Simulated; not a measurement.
Reaction (formal exchange of groups at a Ge–Te bond): `[CH3][Zn][Te][GeH2][F]` + `CC(C)Cl` → `C[CH](Cl)[GeH2][F]` + `[CH3][Zn][Te]C`

Isolated molecules relaxed with PBE0-D4/def2-TZVP; ΔE leaves out vibrations. CBS: MP2 limit from def2 TZ/QZ plus the TZ coupled-cluster correction, frozen cores. Functionals use def2-TZVPP. B3LYP here is the variant with VWN-RPA as its local correlation; programs differ in this. Elements past krypton have def2 core potentials. For Ge, Te outer-core shells are correlated without core-valence functions, which leaves a few kJ/mol of doubt a bond. Scalar relativity is left out up to krypton. Each species was taken in one conformer, which may not be the lowest.

```csv
level,ΔE (kJ/mol),difference from CCSD(T)/CBS
PBE-D4,116.5,0.3
r2SCAN-D4,125.0,8.8
PBE0-D4,124.1,7.9
B3LYP-D4,116.7,0.5
ωB97X-V,121.8,5.6
ωB97M-V,123.7,7.5
B2PLYP,116.7,0.5
PBE,115.1,-1.1
r2SCAN,124.8,8.6
PBE0,123.0,6.8
B3LYP,114.6,-1.6
HF/def2-TZVPP,129.2,13.0
MP2/def2-TZVPP,117.4,1.2
SCS-MP2/def2-TZVPP,115.0,-1.2
CCSD/def2-TZVPP,117.1,0.9
CCSD(T)/def2-TZVPP,116.1,-0.1
HF/def2-QZVPP,128.7,12.5
MP2/def2-QZVPP,117.3,1.1
SCS-MP2/def2-QZVPP,114.6,-1.6
HF/CBS(def2),128.7,12.5
MP2/CBS(def2),117.5,1.3
CCSD/CBS(def2),117.2,1.0
CCSD(T)/CBS,116.2,0
```

Largest T1 diagnostic among the species: 0.012.

From PBE to PBE0 (25 % exact exchange), in def2-TZVPP and without D4, ΔE moves by +7.8 kJ/mol. In def2-TZVPP, CCSD(T) changes the Hartree–Fock value by −13.1 kJ/mol (the triples alone add −1.0 kJ/mol) and MP2 changes it by −11.7 kJ/mol.

CCSD(T)/CBS has its own doubt, a few kJ/mol and more with outer-core shells, so smaller differences from it don't rank the levels.

Wall-clock times of runs on species here (10 to 11 atoms): PBE-D4/def2-TZVPP single point (4 runs), 2 to 4.9 s each on 2 to 4 threads, plus one NVIDIA H100 GPU for one of the runs; CCSD(T)/def2-TZVPP single point (2 runs), 3.8 s to 6.8 min each on 2 threads, plus one NVIDIA H100 GPU for one of the runs. They ran on various AMD EPYC, Arm Neoverse and Intel Xeon processors. The hosts and some GPUs were shared, and the program was a development build.
